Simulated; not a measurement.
BH6P (SMILES B.P) moved off its minimum; all values from the program, cores frozen in correlated methods.
(charge 0, multiplicity 1)
```xyz
8

B      0.66685     1.20060     0.71906
H      1.52693     0.86082     1.15979
H      0.14382     1.97886    -0.05670
H     -0.35215     1.23678     1.68416
P     -0.15486    -0.44267    -0.34964
H      0.56542    -0.68189    -1.61731
H     -1.48243    -0.31088    -0.76527
H     -0.02197    -1.80909     0.22664
```

### Question
Give the forces (eV/Å), the total energy and the dipole at CCSD(T)/cc-pV(T+d)Z.

### Answer

```csv
atom,Fx,Fy,Fz
B1,-9.412,0.882,-1.113
H2,5.776,-1.455,1.973
H3,1.338,0.346,-0.082
H4,1.668,-0.297,-1.369
P5,2.118,-0.688,0.293
H6,-0.925,0.117,1.037
H7,-0.048,-0.243,-0.029
H8,-0.516,1.338,-0.711
```
Energy -369.2167 hartree, dipole 3.86 D.
